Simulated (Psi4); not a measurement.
C₂H₁₀Al₂, singlet, geometry from GFN2-xTB (such geometries of metal compounds can be far from the true shape); Psi4 with CCSD(T)/STO-3G.

Here is a job for Psi4.
```
memory 2 GB

molecule {
0 1
  Al    1.28736537   -0.01642584    0.22825477
  Al   -1.29083694    0.01525372    0.20781473
  C     0.02296813    1.65687461   -0.32912975
  H     0.89539828    2.29703449   -0.10511443
  H    -0.83691170    2.31832018   -0.11884823
  H     0.03035899    1.54625732   -1.43281829
  H     1.69750573   -0.02562045    1.72313156
  H     2.40877121   -0.02718069   -0.84858799
  C    -0.01765425   -1.65508046   -0.33835543
  H    -0.89351296   -2.29639794   -0.13170284
  H     0.83879701   -2.31768363   -0.11796905
  H    -0.00747711   -1.53853160   -1.44141118
  H    -1.72472561    0.01643009    1.69600003
  H    -2.39495672    0.03184494   -0.88667205
}

set basis sto-3g

energy('ccsd(t)')
print_variables()
```

Predict the main parts of the log of this Psi4 run.


```
   => Loading Basis Set <=

    Name: STO-3G
    Role: ORBITAL
    Keyword: BASIS

         ---------------------------------------------------------
                                   SCF
               by Justin Turney, Rob Parrish, Andy Simmonett
                          and Daniel G. A. Smith
                              RHF Reference
         ---------------------------------------------------------

  ==> Geometry <==

    Molecular point group: c1
    Full point group: C1

    Geometry (in Angstrom), charge = 0, multiplicity = 1:

       Center              X                  Y                   Z               Mass
    ------------   -----------------  -----------------  -----------------  -----------------
         AL           1.287553360811    -0.016362368764     0.204640966652    26.981538530000
         AL          -1.290648949189     0.015317191236     0.184200926652    26.981538530000
         C            0.023156120811     1.656938081236    -0.352743553348    12.000000000000
         H            0.895586270811     2.297097961236    -0.128728233348     1.007825032230
         H           -0.836723709189     2.318383651236    -0.142462033348     1.007825032230
         H            0.030546980811     1.546320791236    -1.456432093348     1.007825032230
         H            1.697693720811    -0.025556978764     1.699517756652     1.007825032230
         H            2.408959200811    -0.027117218764    -0.872201793348     1.007825032230
         C           -0.017466259189    -1.655016988764    -0.361969233348    12.000000000000
         H           -0.893324969189    -2.296334468764    -0.155316643348     1.007825032230
         H            0.838985000811    -2.317620158764    -0.141582853348     1.007825032230
         H           -0.007289119189    -1.538468128764    -1.465024983348     1.007825032230
         H           -1.724537619189     0.016493561236     1.672386226652     1.007825032230
         H           -2.394768729189     0.031908411236    -0.910285853348     1.007825032230

  Running in c1 symmetry.

  Rotational constants: A =      0.15479  B =      0.13266  C =      0.08331 [cm^-1]
  Rotational constants: A =   4640.56085  B =   3977.13639  C =   2497.68525 [MHz]
  Nuclear repulsion =  210.896521508246337

  Charge       = 0
  Multiplicity = 1
  Electrons    = 48
  Nalpha       = 24
  Nbeta        = 24

  ==> Algorithm <==

  SCF Algorithm Type is PK.
  DIIS enabled.
  MOM disabled.
  Fractional occupation disabled.
[...]
  @RHF Final Energy:  -558.62557662418476
    Total Energy =                       -558.6255766241847596
[...]
             21   5         0.0057185519

    Largest TIjAb Amplitudes:
     22  22   1   1        -0.0638809796
     18  18   7   7        -0.0392807898
     17  17   7   7        -0.0322841569
     20  20   4   4        -0.0322148058
     16  16   8   8        -0.0303216919
     17  18   9   7        -0.0297015540
     18  17   7   9        -0.0297015540
     23  23   4   4        -0.0294307278
     21  21   5   5        -0.0287506186
     17  18   7   9        -0.0285827549

    SCF energy       (wfn)                    = -558.625576624184760
    Reference energy (file100)                = -558.625576624185328

    Opposite-spin MP2 correlation energy      =   -0.178675998178464
    Same-spin MP2 correlation energy          =   -0.024397342335620
    Singles MP2 correlation energy            =   -0.000000000000000
    MP2 correlation energy                    =   -0.203073340514085
      * MP2 total energy                      = -558.828649964699366

    Opposite-spin CCSD correlation energy     =   -0.242679929077497
    Same-spin CCSD correlation energy         =   -0.021377115045037
    Singles CCSD correlation energy           =    0.000000000000000
    CCSD correlation energy                   =   -0.264057044122534
      * CCSD total energy                     = -558.889633668307852

            **************************
            *                        *
            *        CCTRIPLES       *
            *                        *
            **************************

    Wave function   =    CCSD_T
    Reference wfn   =      RHF

    Nuclear Rep. energy (wfn)                =  210.896521508246337
    SCF energy          (wfn)                = -558.625576624184760
    Reference energy    (file100)            = -558.625576624185328
    CCSD energy         (file100)            =   -0.264057044122534
    Total CCSD energy   (file100)            = -558.889633668307852

    Number of ijk index combinations:             2600
    Approx. words needed per explicit thread:           10976
    Number of threads for explicit ijk threading:    1

    MKL num_threads set to 1 for explicit threading.

    (T) energy                                =   -0.003467745306698
      * CCSD(T) total energy                  = -558.893101413614545

  Variable Map:
  ----------------------------------------------------------------------------
[...]
  Array Variable Map:
  ----------------------------------------------------------------------------
[...]
[...]
```
